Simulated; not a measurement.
Starting geometry of a relaxation: Ge(Me)3Cl, multiplicity 5.

```xyz
14

C     -0.6405     1.7273    -0.5230
Ge     0.0751     0.0817     0.3991
C      1.8141    -0.4554    -0.3842
C     -1.2390    -1.3959     0.4140
Cl     0.4588     0.6633     2.4230
H     -0.9064     1.5306    -1.4992
H     -1.5587     2.1175    -0.0106
H      0.1023     2.5119    -0.4862
H      2.3661    -1.1467     0.2885
H      1.6943    -0.9953    -1.3193
H      2.4283     0.3441    -0.5600
H     -1.7651    -1.4280    -0.5692
H     -2.0361    -1.2294     1.1879
H     -0.7931    -2.3258     0.6393
```
Charge 0, spin multiplicity 5.

Level of theory: PBE0/def2-TZVP, unrestricted as run.

The run did not converge; its last values are not results. Cause: geometry relaxation did not converge after 150 steps: max|allowed force component| = 1.74e-2 eV/Å (threshold 4.0e-3). Raise `relax.max_steps` over both its present limit and 150, loosen `relax.f_tol`, or start from a geometry closer to equilibrium. The ground state of Ge(Me)3Cl is a closed-shell singlet. As a quintet the molecule came apart during the relaxation: the Cl atom and one methyl group left the germanium, and the loose fragments were still drifting at the last step.

It made 150 energy evaluations.

Keys are those of the program.
